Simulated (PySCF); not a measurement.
Here is a job for PySCF.
```python
from pyscf import gto, scf, dft, solvent

mol = gto.M(
    atom='''
C     1.15888550    0.51160048   -0.29075756
C     0.10403920   -0.51092838   -0.05252798
C    -1.25400940   -0.04445438    0.33878433
H     2.02955914    0.08766597   -0.78897717
H     0.77635466    1.38402334   -0.83073748
H     1.53121428    0.94714534    0.64991049
H     0.48888334   -1.26694676    0.66830614
H     0.01350709   -1.20025345   -0.92195625
H    -1.87211178   -0.86087765    0.70948414
H    -1.21786763    0.78421241    1.05365139
H    -1.80303083    0.38772453   -0.51267400
''',
    basis='6-31g*',
    charge=1,
    spin=1,
    verbose=4,
)

mf = dft.UKS(mol)
mf.xc = 'pbe0'
mf = mf.PCM()
mf.with_solvent.method = 'COSMO'
mf.with_solvent.eps = 35.688
mf.kernel()
```

Predict the Mulliken (on the basis functions themselves) charges in atom order from PBE0/6-31G*, COSMO(acetonitrile) (PySCF).

C1 -0.57, C2 -0.38, C3 -0.57, H4 0.27, H5 0.29, H6 0.31, H7 0.39, H8 0.39, H9 0.27, H10 0.29, H11 0.31

Estimate the HOMO energy that PBE0/6-31G*, COSMO(acetonitrile) returns for this input.

-10.99 eV

What is the computed <S^2> (PBE0/6-31G*, COSMO(acetonitrile))?

0.753

What total energy does PBE0/6-31G*, COSMO(acetonitrile) give?

-118.6754 Eh

Give the number of basis functions at the level PBE0/6-31G*, COSMO(acetonitrile).

58

These values belong to the state on which the SCF converged, which isn't shown to be the lowest.
